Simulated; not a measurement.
All-electron atom: Cd36+ in [He] 2s2 2p4 3s2 4s2 (not the ground configuration). Method: scalar-relativistic Kohn-Sham, LDA (Slater exchange, VWN5 correlation), spin-unpolarised, spherical densities, point nucleus; computed with a radial shooting solver on a logarithmic mesh with Libxc functionals.

Radial electron density D(r) = 4 pi r^2 rho(r):

r (bohr)  D(r) (e/bohr)
0.002688          7.449
0.00303           9.023
0.003389          10.75
0.003821          12.91
0.004309          15.42
0.004858          18.31
0.005434          21.36
0.006127          25.01
0.006908          29.03
0.007788          33.38
0.008711          37.65
0.009822          42.34
0.01107           46.97
0.01249           51.32
0.01397           54.89
0.01575           57.93
0.01775           59.88
0.02002           60.51
0.02239           59.80
0.02525           57.68
0.02846           54.36
0.03209           50.30
0.0359            46.43
0.04047           42.94
0.04563           40.87
0.05145           40.78
0.05755           42.62
0.06489           46.24
0.07316           50.59
0.08249           54.19
0.09226           55.52
0.104             53.68
0.1173            48.21
0.1322            39.96
0.1479            31.31
0.1668            23.04
0.188             17.27
0.212             14.29
0.2371            13.11
0.2674            12.06
0.3015            10.23
0.3399            7.780
0.3802            5.902
0.4286            5.155
0.4833            5.515
0.5449            5.887
0.6095            5.396
0.6872            3.944
0.7748            2.241
0.8736           0.9723
0.9771           0.3440
1.102           0.08362
1.242           0.01447
1.401          0.001723
1.567         0.0001626

D(r) has 3 maxima, at r = 0.0199, 0.0923, 0.545 bohr, and minima at 0.0486, 0.432 bohr, inside which lie 2.16, 10.12 electrons.

Timing: the run behind this took 0.08 s of wall time on one thread (processor not recorded).
